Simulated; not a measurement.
System: 3-fluoro-4-methyl-2H-oxete, C₄H₅FO (charge 0, singlet). 
Structure (B3LYP-D3(BJ)/def2-TZVP minimum search):
```
C
C 1 1.3303
F 2 1.3331 1 136.21
O 1 1.4146 2 94.93 3 -180.00
C 1 1.4708 2 142.78 3 0.00
H 5 1.0895 1 110.03 2 0.00
H 5 1.0928 6 108.79 1 121.41
H 5 1.0928 6 108.79 7 117.18
C 4 1.4749 1 88.49 2 0.00
H 9 1.0898 4 110.66 1 117.97
H 9 1.0898 10 111.46 4 -123.59
```

Quantity: vertical triplet-singlet gap (E(triplet) - E(singlet); each state is the SCF solution reached for its spin), in kcal/mol. Conventions: valence correlation only, UHF/UKS for unpaired electrons, spin-orbit terms neglected. Non-relativistic. 

| level | program | vertical triplet-singlet gap (kcal/mol) |
|---|---|---|
| HF/aug-cc-pVDZ | unnamed code | 81.1 |
| HF/aug-cc-pVTZ | unnamed code | ? |
| SVWN5/def2-TZVPD | unnamed code | 100.4 |
| r2SCAN/def2-TZVPD | unnamed code | 90.8 |
| B3LYP/def2-TZVPD | unnamed code | ? |
| PBE0/def2-TZVPD | unnamed code | 93.8 |
| BHLYP/def2-TZVPD | unnamed code | 93.2 |
| CAM-B3LYP/def2-TZVPD | unnamed code | ? |
| wB97M-V/def2-TZVPD | unnamed code | 100.0 |
| wB97X-V/def2-TZVPD | unnamed code | 98.1 |
| B2PLYP/def2-TZVPD | unnamed code | 99.1 |
| MP2/aug-cc-pVDZ | unnamed code | 108.2 |
| RI-MP2/aug-cc-pVTZ | unnamed code | 108.6 |
| SCS-MP2/aug-cc-pVDZ | unnamed code | ? |

Problem. Some entries are withheld; supply them.

Solution. 
- HF/aug-cc-pVTZ, vertical triplet-singlet gap (kcal/mol): 80.6
- B3LYP/def2-TZVPD, vertical triplet-singlet gap (kcal/mol): 95.3
- CAM-B3LYP/def2-TZVPD, vertical triplet-singlet gap (kcal/mol): 95.0
- SCS-MP2/aug-cc-pVDZ, vertical triplet-singlet gap (kcal/mol): 108.7
